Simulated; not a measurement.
Q: All-electron atom: Db81+ in [Ar] 3d6. All-electron calculation, scalar-relativistic Kohn-Sham, SCAN, spin-polarised, spherical densities, finite nucleus; open shells are filled with parallel spins first (spin-orbit coupling, left out, can overturn this in heavy ions); meta-GGA in the generalised Kohn-Sham scheme; Fermi nuclear charge, rms radius 5.96 fm (estimated from 0.836 A^(1/3) + 0.57 fm). Program: a radial shooting solver on a logarithmic mesh with Libxc functionals. Some entries of the table are withheld. Estimate them.

| orbital | occ. | eigenvalue (hartree) | <r^2> (bohr^2) | <r> (bohr) |
|---|---|---|---|---|
| 1s up | 1 | -6192.814 | 0.0001755 | 0.01105 |
| 1s down | 1 | -6192.775 | 0.0001755 | 0.01105 |
| 2s up | 1 | -1417.069 | 0.002553 | 0.04616 |
| 2s down | 1 | -1415.984 | 0.002550 | 0.04613 |
| 2p up | 3 | -1162.770 | 0.002484 | 0.04495 |
| 2p down | 3 | -1161.723 | 0.002480 | 0.04491 |
| 3s up | 1 | -532.1732 | 0.01556 | 0.1165 |
| 3s down | 1 | -530.4234 | 0.01561 | 0.1167 |
| 3p up | 3 | (1) | 0.01734 | 0.1223 |
| 3p down | 3 | (2) | 0.01739 | 0.1225 |
| 3d up | 5 | -416.7822 | (3) | 0.1109 |
| 3d down | 1 | -414.7853 | (4) | 0.1111 |

A: 
(1) 3p up eigenvalue (hartree): -461.1958
(2) 3p down eigenvalue (hartree): -459.5683
(3) 3d up <r^2> (bohr^2): 0.01423
(4) 3d down <r^2> (bohr^2): 0.01429

The calculation behind this needed 0.16 s of wall time on one thread (processor not recorded).
